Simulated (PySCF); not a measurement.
From one molecule to another.

First species: C₈H₁₁N.
InChI=1S/C8H11N/c1-6-4-3-5-7(2)8(6)9/h3-5H,9H2,1-2H3

Second species: C9H13F.
SMILES: `C=C[C@@H]1C[C@@H]2C[C@]2(CF)C1`

Levels: CAM-B3LYP/def2-SVPD for HOMO energy, LUMO energy, HOMO–LUMO gap and static isotropic polarisability; TDDFT CAM-B3LYP/def2-SVPD for lowest singlet excitation; TDA CAM-B3LYP/def2-SVPD for lowest triplet excitation (Tamm–Dancoff); ΔSCF CAM-B3LYP/def2-SVPD for vertical ionisation energy. Geometries: PBE0-D3(BJ)/def2-SVP. Each species is one conformer at its optimised geometry, gas phase, non-relativistic unless stated; the electronic structure was computed with PySCF and density fitting.

Dipoles, sizes and rotational constants follow the conformer. The torsions of the flexible species, by atom-mapped SMILES:
- `[CH3:1][c:2]1[cH:3][cH:4][cH:5][c:6]([CH3:7])[c:8]1[NH2:9]`: H–N9–C8–C6 -159°, H–N9–C8–C6 -23°

The conformers of `C=C[C@@H]1C[C@@H]2C[C@]2(CF)C1` aren't listed.

```csv
property,column X,column Y
HOMO energy,-6.95 eV,-8.71 eV
LUMO energy,1.22 eV,1.33 eV
HOMO–LUMO gap,8.17 eV,10.04 eV
lowest singlet excitation,4.99 eV,7.33 eV
lowest triplet excitation (Tamm–Dancoff),3.84 eV,4.37 eV
static isotropic polarisability,103.9 au,102.8 au
vertical ionisation energy,7.57 eV,9.48 eV
```

Question: Which column belongs to which species?

Answer: Column X is the first species and column Y the second. The first has 20 atoms and 66 electrons, the second 23 and 76.

Question: How does each property change from the first species to the second?

Answer: HOMO energy -1.76 eV; LUMO energy +0.11 eV; HOMO–LUMO gap +1.87 eV; lowest singlet excitation +2.34 eV; lowest triplet excitation (Tamm–Dancoff) +0.53 eV; static isotropic polarisability -1.1 au; vertical ionisation energy +1.91 eV.

On the first: The principal polarisabilities are 65.9, 122.3 and 123.5 au; their mean is the isotropic value. No computed singlet falls in the visible range (750 to 380 nm, 1.65 to 3.26 eV); S1 lies 1.73 eV above its blue end.

On the second: The polarisability is 15.24 Å³ as a volume (1 au = 0.148185 Å³), or 1.35 au for each of the 76 electrons. The principal polarisabilities are 88.2, 95.0 and 125.4 au; their mean is the isotropic value.

Timing: of two timed runs behind this (TDDFT CAM-B3LYP/def2-SVPD; inputs of 20 to 23 atoms), the shorter took 4.2 min of wall time and the longer 13 min, on one thread (processor not recorded).
